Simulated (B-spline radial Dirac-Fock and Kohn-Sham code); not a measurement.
## The free astatine atom: differential elastic cross section for positrons at 270 eV

These are calculated numbers from a radial atomic solver; the model is relativistic (Dirac) partial waves in the static field of the Dirac-Fock atom, without polarisation or absorption potentials. Below a few hundred eV the neglected polarisation potential matters, most of all at small angles.

```csv
θ (°),dσ/dΩ (a₀²/sr)
0,101
0.5,100
1,99.7
2,96.8
4,86.3
8,56.1
12,29.9
16,14.7
24,4.53
32,2.22
45,0.957
60,0.472
75,0.280
90,0.189
105,0.139
120,0.110
135,0.0929
150,0.0825
165,0.0769
180,0.0752
```

Question: What integrated cross sections go with this distribution?

Answer: The total elastic cross section is 17.5 a₀², the first transport cross section 2.73 a₀² and the second, weighted with (3/2) sin²θ, 4.80 a₀². The mean deflection is ⟨1 − cos θ⟩ = 0.156, and 4.2 % of the collisions scatter beyond 90°.
